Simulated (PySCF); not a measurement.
PySCF input file for CH3ClF2OSi, SMILES OC[Si](F)(F)Cl, PBE/def2-TZVP. Coordinates come from a B3LYP-D3(BJ)/def2-SVP optimisation. This is a generated structure with no PubChem entry under its InChIKey; it may be hypothetical. The values are those of a single conformer.

```python
import numpy as np
from pyscf import gto, scf, dft, lo
from pyscf.data import radii
from pyscf.prop.polarizability import rks as pol

mol = gto.M(
    atom='''
    O    -2.36418457    0.16180900    0.17325128
    C    -1.45737142   -0.85829443   -0.20254602
    Si    0.31478780   -0.35687183    0.12529187
    F     0.67605834   -0.32168495    1.69328481
    F     1.35896190   -1.36966353   -0.56941499
    Cl    0.60830234    1.53132009   -0.63811623
    H    -2.14899077    0.95947352   -0.33088319
    H    -1.56316062   -1.16817010   -1.26301787
    H    -1.69349451   -1.75010819    0.40222822
    ''',
    basis='def2-TZVP',
    charge=0,
    spin=0,
    max_memory=1600,
    verbose=4,
)
mf = dft.RKS(mol, xc='pbe').density_fit(auxbasis='def2-universal-jkfit')
mf.grids.level = 3
mf.conv_tol = 1e-10
mf.max_cycle = 100
mf.kernel()
mf.analyze()

# [left out here: the lines that compute and print the populations, bond orders and multipoles]
```

Program output:

```
PySCF version 2.14.0

[INPUT] verbose = 4
[INPUT] num. atoms = 9
[INPUT] num. electrons = 66
[INPUT] charge = 0
[INPUT] spin (= nelec alpha-beta = 2S) = 0
[INPUT] symmetry False subgroup None
[INPUT] Mole.unit = angstrom
[INPUT] Symbol           X                Y                Z      unit          X                Y                Z       unit  Magmom
[INPUT]  1 O     -2.364184570000   0.161809000000   0.173251280000 AA   -4.467661345223   0.305774694490   0.327397469930 Bohr   0.0
[INPUT]  2 C     -1.457371420000  -0.858294430000  -0.202546020000 AA   -2.754032845568  -1.621941406940  -0.382756505421 Bohr   0.0
[INPUT]  3 Si     0.314787800000  -0.356871830000   0.125291870000 AA    0.594862729354  -0.674390020272   0.236767319935 Bohr   0.0
[INPUT]  4 F      0.676058340000  -0.321684950000   1.693284810000 AA    1.277565106828  -0.607896453894   3.199844541786 Bohr   0.0
[INPUT]  5 F      1.358961900000  -1.369663530000  -0.569414990000 AA    2.568065804719  -2.588288954505  -1.076038382322 Bohr   0.0
[INPUT]  6 Cl     0.608302340000   1.531320090000  -0.638116230000 AA    1.149524823532   2.893775579144  -1.205864910340 Bohr   0.0
[INPUT]  7 H     -2.148990770000   0.959473520000  -0.330883190000 AA   -4.061003999518   1.813142176572  -0.625278608322 Bohr   0.0
[INPUT]  8 H     -1.563160620000  -1.168170100000  -1.263017870000 AA   -2.953945460505  -2.207521555906  -2.386757864732 Bohr   0.0
[INPUT]  9 H     -1.693494510000  -1.750108190000   0.402228220000 AA   -3.200240817355  -3.307225167458   0.760101175371 Bohr   0.0

nuclear repulsion = 397.945400223451
number of shells = 82
number of NR pGTOs = 334
number of NR cGTOs = 216
basis = def2-TZVP
ecp = {}


[settings echo left out]
init E= -1064.65940735692
  HOMO = -0.326519247929121  LUMO = -0.0502538181501216  gap/eV = 7.51757
cycle= 1 E= -1064.02342990287  delta_E= 0.636  |g|= 1.05  |ddm|= 2.59
  HOMO = -0.106937548076893  LUMO = -0.0117666495175058  gap/eV = 2.58973
cycle= 2 E= -1063.33422333199  delta_E= 0.689  |g|= 2.27  |ddm|= 2.39
  HOMO = -0.248704709485996  LUMO = -0.0211990763621603  gap/eV = 6.19074
cycle= 3 E= -1064.20044449284  delta_E= -0.866  |g|= 0.18  |ddm|= 1.86
  HOMO = -0.247258309787547  LUMO = -0.02778398614283  gap/eV = 5.97220
cycle= 4 E= -1064.20616343932  delta_E= -0.00572  |g|= 0.0969  |ddm|= 0.196
  HOMO = -0.247457699944924  LUMO = -0.0264517934153832  gap/eV = 6.01388
cycle= 5 E= -1064.20777326925  delta_E= -0.00161  |g|= 0.0306  |ddm|= 0.0629
  HOMO = -0.246166671485639  LUMO = -0.0254770907344428  gap/eV = 6.00527
cycle= 6 E= -1064.20792107122  delta_E= -0.000148  |g|= 0.00971  |ddm|= 0.0216
  HOMO = -0.246843006961186  LUMO = -0.0256588487632455  gap/eV = 6.01873
cycle= 7 E= -1064.20793550932  delta_E= -1.44e-05  |g|= 0.00327  |ddm|= 0.00749
  HOMO = -0.246769298212037  LUMO = -0.0256536184576002  gap/eV = 6.01686
cycle= 8 E= -1064.20793754785  delta_E= -2.04e-06  |g|= 0.00053  |ddm|= 0.00236
  HOMO = -0.246804660767133  LUMO = -0.0256506240497946  gap/eV = 6.01791
cycle= 9 E= -1064.20793760134  delta_E= -5.35e-08  |g|= 0.000186  |ddm|= 0.000558
  HOMO = -0.24681158738192  LUMO = -0.0256499776462189  gap/eV = 6.01811
cycle= 10 E= -1064.20793760801  delta_E= -6.67e-09  |g|= 9.53e-05  |ddm|= 0.000184
  HOMO = -0.246809819316226  LUMO = -0.025652315963252  gap/eV = 6.01800
cycle= 11 E= -1064.20793760957  delta_E= -1.56e-09  |g|= 3.08e-05  |ddm|= 6.53e-05
  HOMO = -0.246811006268238  LUMO = -0.0256526897363946  gap/eV = 6.01802
cycle= 12 E= -1064.2079376097  delta_E= -1.28e-10  |g|= 1.25e-05  |ddm|= 2.28e-05
  HOMO = -0.246809714813942  LUMO = -0.0256520633126174  gap/eV = 6.01801
cycle= 13 E= -1064.20793760973  delta_E= -3.39e-11  |g|= 1.47e-06  |ddm|= 9.84e-06
  HOMO = -0.246809728620235  LUMO = -0.0256521662466978  gap/eV = 6.01800
Extra cycle  E= -1064.20793760973  delta_E= 1.59e-12  |g|= 2.73e-06  |ddm|= 2.56e-06
converged SCF energy = -1064.20793760973
**** SCF Summaries ****
Total Energy =                       -1064.207937609730607
Nuclear Repulsion Energy =             397.945400223450690
One-electron Energy =                -2265.129191732980416
Two-electron Energy =                  802.975853899799176
Two-electron Coulomb Energy =          887.687171281632232
DFT Exchange-Correlation Energy =      -84.711317381833055
HOMO-LUMO gap [eV] =                     6.018003800988551
**** MO energy ****
MO #1   energy= -100.678769278348  occ= 2
MO #2   energy= -65.5026776584166  occ= 2
MO #3   energy= -24.2725671334547  occ= 2
MO #4   energy= -24.27071283943    occ= 2
MO #5   energy= -18.7788590195471  occ= 2
MO #6   energy= -9.95306665574941  occ= 2
MO #7   energy= -9.19417094055532  occ= 2
MO #8   energy= -7.01437687345618  occ= 2
MO #9   energy= -7.00878462726202  occ= 2
MO #10  energy= -7.00854727737616  occ= 2
MO #11  energy= -5.13956273862518  occ= 2
MO #12  energy= -3.55147513116863  occ= 2
MO #13  energy= -3.55122879253902  occ= 2
MO #14  energy= -3.54747033832739  occ= 2
[...]
pop of  1 C 4s            0.00263
pop of  1 C 5s            0.00027
pop of  1 C 2px           1.06552
pop of  1 C 2py           0.98684
pop of  1 C 2pz           1.13218
pop of  1 C 3px           0.00459
pop of  1 C 3py           0.00372
pop of  1 C 3pz           0.00393
pop of  1 C 4px           0.00178
pop of  1 C 4py           0.00069
pop of  1 C 4pz           0.00051
pop of  1 C 3dxy          0.00198
pop of  1 C 3dyz          0.00295
pop of  1 C 3dz^2         0.00195
pop of  1 C 3dxz          0.00202
pop of  1 C 3dx2-y2       0.00486
pop of  1 C 4dxy          0.00056
pop of  1 C 4dyz          0.00020
pop of  1 C 4dz^2         0.00033
pop of  1 C 4dxz          0.00061
pop of  1 C 4dx2-y2       0.00040
pop of  1 C 4f-3          0.00041
pop of  1 C 4f-2          0.00005
pop of  1 C 4f-1          0.00046
pop of  1 C 4f+0          0.00073
pop of  1 C 4f+1          0.00017
pop of  1 C 4f+2          0.00012
pop of  1 C 4f+3          0.00049
pop of  2 Si 1s           1.99998
pop of  2 Si 2s           1.99958
pop of  2 Si 3s           0.87378
pop of  2 Si 4s           0.01130
pop of  2 Si 5s           0.00063
pop of  2 Si 2px          1.99981
pop of  2 Si 2py          1.99980
pop of  2 Si 2pz          1.99980
pop of  2 Si 3px          0.60556
pop of  2 Si 3py          0.54279
pop of  2 Si 3pz          0.45846
pop of  2 Si 4px          0.01425
pop of  2 Si 4py          0.01539
pop of  2 Si 4pz          0.01432
pop of  2 Si 5px          0.00190
pop of  2 Si 5py          0.00135
pop of  2 Si 5pz          0.00251
pop of  2 Si 6px          0.00020
pop of  2 Si 6py          0.00011
pop of  2 Si 6pz          0.00023
pop of  2 Si 3dxy         0.01126
pop of  2 Si 3dyz         0.01722
pop of  2 Si 3dz^2        0.01293
pop of  2 Si 3dxz         0.01235
pop of  2 Si 3dx2-y2      0.01369
pop of  2 Si 4dxy         0.00386
pop of  2 Si 4dyz         0.00389
pop of  2 Si 4dz^2        0.00526
pop of  2 Si 4dxz         0.00411
pop of  2 Si 4dx2-y2      0.00423
pop of  2 Si 4f-3         0.00119
pop of  2 Si 4f-2         0.00063
pop of  2 Si 4f-1         0.00197
pop of  2 Si 4f+0         0.00125
pop of  2 Si 4f+1         0.00110
pop of  2 Si 4f+2         0.00067
pop of  2 Si 4f+3         0.00131
pop of  3 F 1s            1.99995
pop of  3 F 2s            1.84609
pop of  3 F 3s            0.00233
pop of  3 F 4s            0.00052
pop of  3 F 5s            0.00006
pop of  3 F 2px           1.90486
pop of  3 F 2py           1.91031
pop of  3 F 2pz           1.77864
pop of  3 F 3px           0.00213
pop of  3 F 3py           0.00188
pop of  3 F 3pz           0.00038
pop of  3 F 4px           0.00019
pop of  3 F 4py           0.00016
pop of  3 F 4pz           0.00113
pop of  3 F 3dxy          0.00015
pop of  3 F 3dyz          0.00198
pop of  3 F 3dz^2         0.00443
pop of  3 F 3dxz          0.00231
pop of  3 F 3dx2-y2       0.00015
pop of  3 F 4dxy          0.00003
pop of  3 F 4dyz          0.00034
pop of  3 F 4dz^2         0.00083
pop of  3 F 4dxz          0.00040
pop of  3 F 4dx2-y2       0.00003
pop of  3 F 4f-3          0.00000
pop of  3 F 4f-2          0.00001
pop of  3 F 4f-1          0.00006
pop of  3 F 4f+0          0.00015
pop of  3 F 4f+1          0.00009
pop of  3 F 4f+2          0.00001
pop of  3 F 4f+3          0.00000
pop of  4 F 1s            1.99995
pop of  4 F 2s            1.84678
pop of  4 F 3s            0.00245
pop of  4 F 4s            0.00052
pop of  4 F 5s            0.00007
pop of  4 F 2px           1.85779
pop of  4 F 2py           1.85401
pop of  4 F 2pz           1.88597
pop of  4 F 3px           0.00163
pop of  4 F 3py           0.00140
pop of  4 F 3pz           0.00135
pop of  4 F 4px           0.00055
pop of  4 F 4py           0.00056
pop of  4 F 4pz           0.00039
pop of  4 F 3dxy          0.00270
pop of  4 F 3dyz          0.00163
pop of  4 F 3dz^2         0.00117
pop of  4 F 3dxz          0.00176
pop of  4 F 3dx2-y2       0.00163
pop of  4 F 4dxy          0.00051
pop of  4 F 4dyz          0.00030
pop of  4 F 4dz^2         0.00021
pop of  4 F 4dxz          0.00032
pop of  4 F 4dx2-y2       0.00027
pop of  4 F 4f-3          0.00006
pop of  4 F 4f-2          0.00009
pop of  4 F 4f-1          0.00003
pop of  4 F 4f+0          0.00004
pop of  4 F 4f+1          0.00003
pop of  4 F 4f+2          0.00003
pop of  4 F 4f+3          0.00005
pop of  5 Cl 1s           1.99999
pop of  5 Cl 2s           1.99963
pop of  5 Cl 3s           1.86204
pop of  5 Cl 4s           0.00164
pop of  5 Cl 5s           0.00022
pop of  5 Cl 2px          1.99989
pop of  5 Cl 2py          1.99987
pop of  5 Cl 2pz          1.99989
pop of  5 Cl 3px          1.90309
pop of  5 Cl 3py          1.61336
pop of  5 Cl 3pz          1.85979
pop of  5 Cl 4px          0.00169
pop of  5 Cl 4py          0.00230
pop of  5 Cl 4pz          0.00111
pop of  5 Cl 5px          0.00018
pop of  5 Cl 5py          0.00062
pop of  5 Cl 5pz          0.00024
pop of  5 Cl 6px          0.00014
pop of  5 Cl 6py          0.00013
pop of  5 Cl 6pz          0.00009
pop of  5 Cl 3dxy         0.00390
pop of  5 Cl 3dyz         0.00677
pop of  5 Cl 3dz^2        0.00285
pop of  5 Cl 3dxz         0.00086
pop of  5 Cl 3dx2-y2      0.00753
pop of  5 Cl 4dxy         0.00041
pop of  5 Cl 4dyz         0.00047
pop of  5 Cl 4dz^2        0.00028
pop of  5 Cl 4dxz         0.00013
pop of  5 Cl 4dx2-y2      0.00043
pop of  5 Cl 4f-3         0.00044
pop of  5 Cl 4f-2         0.00015
pop of  5 Cl 4f-1         0.00032
pop of  5 Cl 4f+0         0.00024
pop of  5 Cl 4f+1         0.00002
pop of  5 Cl 4f+2         0.00046
pop of  5 Cl 4f+3         0.00028
pop of  6 H 1s            0.64425
pop of  6 H 2s            0.00741
pop of  6 H 3s            0.00611
pop of  6 H 2px           0.00151
pop of  6 H 2py           0.00083
pop of  6 H 2pz           0.00164
pop of  7 H 1s            0.86817
pop of  7 H 2s            0.00419
pop of  7 H 3s            0.00274
pop of  7 H 2px           0.00024
pop of  7 H 2py           0.00021
pop of  7 H 2pz           0.00071
pop of  8 H 1s            0.84160
pop of  8 H 2s            0.00465
pop of  8 H 3s            0.00282
pop of  8 H 2px           0.00020
pop of  8 H 2py           0.00042
pop of  8 H 2pz           0.00033
 [note: PySCF takes these on meta-Lowdin orbitals]
 ** Mulliken atomic charges  **
charge of    0O =     -0.49971
charge of    1C =     -0.27830
charge of    2Si =      1.36133
charge of    3F =     -0.45958
charge of    4F =     -0.46424
charge of    5Cl =     -0.27145
charge of    6H =      0.33824
charge of    7H =      0.12373
charge of    8H =      0.14999
Dipole moment(X, Y, Z, Debye): -0.91730, -0.11767, -1.36064
Mulliken charges [-0.3903 -0.1716  0.7304 -0.255  -0.2626 -0.2077  0.3012  0.1211  0.1345] spin [0. 0. 0. 0. 0. 0. 0. 0. 0.]
lowdin charges [-0.0125 -0.4761 -0.3157  0.0479  0.0426  0.2671  0.1681  0.1325  0.1462] spin [0. 0. 0. 0. 0. 0. 0. 0. 0.]
meta_lowdin charges [-0.4997 -0.2783  1.3613 -0.4596 -0.4642 -0.2715  0.3382  0.1237  0.15  ] spin [0. 0. 0. 0. 0. 0. 0. 0. 0.]
IAO charges [-0.526  -0.385   1.5141 -0.4955 -0.5008 -0.2947  0.3568  0.1509  0.1801] spin [0. 0. 0. 0. 0. 0. 0. 0. 0.]
bond order O1-C2: Mayer 1.033, Wiberg (Lowdin) 1.620
bond order O1-Si3: Mayer 0.086, Wiberg (Lowdin) 0.162
bond order C2-Si3: Mayer 1.021, Wiberg (Lowdin) 1.124
bond order Si3-F4: Mayer 1.181, Wiberg (Lowdin) 1.748
bond order Si3-F5: Mayer 1.170, Wiberg (Lowdin) 1.740
bond order Si3-Cl6: Mayer 1.175, Wiberg (Lowdin) 1.818
bond order O1-H7: Mayer 0.885, Wiberg (Lowdin) 1.013
bond order C2-H7: Mayer 0.011, Wiberg (Lowdin) 0.101
bond order C2-H8: Mayer 0.910, Wiberg (Lowdin) 0.870
bond order C2-H9: Mayer 0.924, Wiberg (Lowdin) 0.864
dipole / D [-0.9173 -0.1177 -1.3606] traceless quadrupole (Buckingham) / D A [[-4.4814  1.7041  3.5752]
 [ 1.7041  5.2453 -1.677 ]
 [ 3.5752 -1.677  -0.7639]]
ESP charges [-0.4798 -0.1409  0.4484 -0.1754 -0.1963 -0.101   0.364   0.0985  0.1827]
Isotropic polarizability 51.6301363254
Polarizability anisotropy 10.1584651543
 [note: PySCF takes this from the diagonal elements alone, so it depends on the axes; the off-diagonal elements here (xy 2.85, xz -0.73, yz -3.35 bohr^3) make the true, rotation-invariant anisotropy larger]
```

The calculation finished and met its thresholds.

Cost: around 100 core-seconds (rough).
